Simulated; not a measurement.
Reactions of C₃H₇B (`BC=CC`).

Program: an electronic-structure code. Geometries: PBE0-D4/def2-TZVP. ΔE: electronic, gas phase. CCSD(T)/CBS is the MP2 limit (def2-TZVPP, def2-QZVPP) plus CCSD(T) − MP2 in def2-TZVPP, frozen cores. This one scheme is used for every species. Double bonds are as drawn, so ΔE can hold a change between cis and trans. DFT in def2-TZVPP. B3LYP here is the variant with VWN-RPA as its local correlation; programs differ in this. Elements past krypton have def2 core potentials. For Br, Ga, Ge, Sn outer-core shells are correlated without core-valence functions, which leaves a few kJ/mol of doubt a bond. Scalar relativity is left out up to krypton. One conformer a species, not always the lowest.

| reaction | CCSD(T)/CBS(def2) (kJ/mol) |
| --- | --- |
| `B/C=C/C` + H–F → `C/C=C\F` + BH₃ | 116 |
| `B/C=C/C` + `NS` → `BN` + `C/C=C/S` | ? |
| `B/C=C/C` + `[AlH2][Cl]` → `BCl` + `C/C=[CH]/[AlH2]` | 94 |
| `B/C=C/C` + ethane → `B/C=C/CC` + CH₄ | -8 |
| `B/C=C/C` + `[SH][GaH][Cl]` → `B[S][GaH][Cl]` + propene | -55 |
| `B/C=C/C` + NH₃ → `BN` + propene | -111 |
| `B/C=C/C` + HBr → `BBr` + propene | -57 |
| `B/C=C/C` + `F[CH2][SnH2][F]` → `B[CH2][SnH2][F]` + `C/C=C\F` | -47 |
| `B/C=C/C` + `CCNC(C)(C)C` → `BN(CC)C(C)(C)C` + propene | ? |
| `B/C=C/C` + `C=C[NH][GeH3]` → `B[NH][GeH3]` + `C=C/C=C/C` | ? |

Question: Fill in the missing values. (Estimate.)

Answer: Computed: `B/C=C/C` + `NS` → `BN` + `C/C=C/S`: -176.9 kJ/mol; `B/C=C/C` + `CCNC(C)(C)C` → `BN(CC)C(C)(C)C` + propene: -122.1 kJ/mol; `B/C=C/C` + `C=C[NH][GeH3]` → `B[NH][GeH3]` + `C=C/C=C/C`: -149.7 kJ/mol.

Largest T1 diagnostic: 0.013, for `B[S][GaH][Cl]`.

Wall times of runs on species here (2 to 24 atoms): PBE0-D4/def2-TZVPP single point (26 runs), 0.15 to 5.5 s each on 2 to 4 threads, plus one NVIDIA H100 GPU for 2 of the runs; CCSD(T)/def2-TZVPP single point (26 runs), 0.25 s to 5.4 min each on 2 to 4 threads, plus one NVIDIA H100 GPU for 3 of the runs. They ran on various AMD EPYC, Arm Neoverse and Intel Xeon processors (where recorded). Some hosts and some GPUs were shared, so the times are rough. The program was a development build.
